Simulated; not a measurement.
Species: W XLVI. Configuration: [Ar] 3d10 4s1. Calculated with a radial shooting solver on a logarithmic mesh with Libxc functionals: non-relativistic Kohn-Sham, PBE, spin-polarised, spherical densities, point nucleus; open shells are filled with parallel spins first (spin-orbit coupling, left out, can overturn this in heavy ions); relativity is left out, which matters for an element this heavy.

Unscreened Slater integrals over Kohn-Sham orbitals (cm^-1). They are taken over the spin-up orbitals. Empty in this configuration: 4p.

| integral | value |
|---|---|
| F0(4s,4s) | 471650 |
| F0(4s,3d) | 596130 |
| G2(4s,3d) | 54097 |
| F0(4s,3p) | 582540 |
| G1(4s,3p) | 60346 |
| F0(4s,3s) | 576690 |
| G0(4s,3s) | 45282 |
| F0(4s,4p) | 474290 |
| G1(4s,4p) | 318010 |
| F0(3d,3d) | 1111900 |
| F2(3d,3d) | 572070 |
| F4(3d,3d) | 369350 |
| F0(3d,3p) | 1019400 |
| F2(3d,3p) | 488430 |
| G1(3d,3p) | 515820 |
| G3(3d,3p) | 345790 |
| F0(3d,3s) | 987770 |
| G2(3d,3s) | 367890 |
| F0(3d,4p) | 605200 |
| F2(3d,4p) | 175560 |
| G1(3d,4p) | 57089 |
| G3(3d,4p) | 57783 |
| F0(3p,3p) | 964430 |
| F2(3p,3p) | 487270 |
| F0(3p,3s) | 938160 |
| G1(3p,3s) | 602680 |
| F0(3p,4p) | 590780 |
| F2(3p,4p) | 191230 |
| G0(3p,4p) | 51043 |
| G2(3p,4p) | 62155 |
| F0(3s,3s) | 916770 |
| F0(3s,4p) | 583770 |
| G1(3s,4p) | 51208 |
| F0(4p,4p) | 477340 |
| F2(4p,4p) | 248500 |

The run behind this needed 0.11 s (wall time) on one thread (processor not recorded).
